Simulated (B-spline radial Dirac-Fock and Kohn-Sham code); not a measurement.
# Compton profile of Lr⁶¹⁺

System: Lr⁶¹⁺, [Kr] 4d6.

Level of theory: the impulse approximation on Dirac-Fock densities; an atomic code on a B-spline grid. pz is in atomic units of momentum; subshell profiles are per electron, for a selection of subshells; open shells are spread over both j values by their weights.

```tsv
pz	J total	J 2p1/2	J 3d3/2	J 3d5/2	J 4d5/2
0	1.391	0.0105	0.0206	0.0215	0.0435
0.67	1.387	0.0105	0.0206	0.0215	0.0435
0.98	1.383	0.0105	0.0206	0.0215	0.0435
1.4	1.375	0.0105	0.0206	0.0215	0.0435
2.1	1.354	0.0105	0.0206	0.0215	0.0435
3	1.314	0.0105	0.0206	0.0215	0.0434
4.5	1.216	0.0105	0.0206	0.0215	0.0425
6.5	1.039	0.0105	0.0205	0.0214	0.0383
9.5	0.7626	0.0104	0.0201	0.0208	0.0244
14	0.4940	0.0102	0.0180	0.0183	0.00669
20	0.3074	0.00963	0.0126	0.0124	0.00274
30	0.1441	0.00780	0.00482	0.00436	0.00182
43	0.06183	0.00501	0.00109	0.000882	0.000436
64	0.02147	0.00205	0.000113	7.75e-05	3.87e-05
93	0.007887	0.000602	8.99e-06	4.96e-06	2.41e-06
140	0.002557	0.000120	< 1e-6	< 1e-6	< 1e-6
```

J(0) = 1.391. The 4p3/2 subshell gives the largest part, 17 %.

Mean momentum ⟨p⟩ by subshell (a.u.): 1s1/2 142, 2s1/2 50.1, 2p1/2 64.2, 2p3/2 47.3, 3s1/2 24.5, 3p1/2 29.0, 3p3/2 24.1, 3d3/2 28.8, 3d5/2 27.4, 4s1/2 14.6, 4p1/2 16.3, 4p3/2 14.5, 4d3/2 16.5, 4d5/2 16.0.

Values without a named source are computed, but for edge energies of neutral atoms, which are taken from tables.
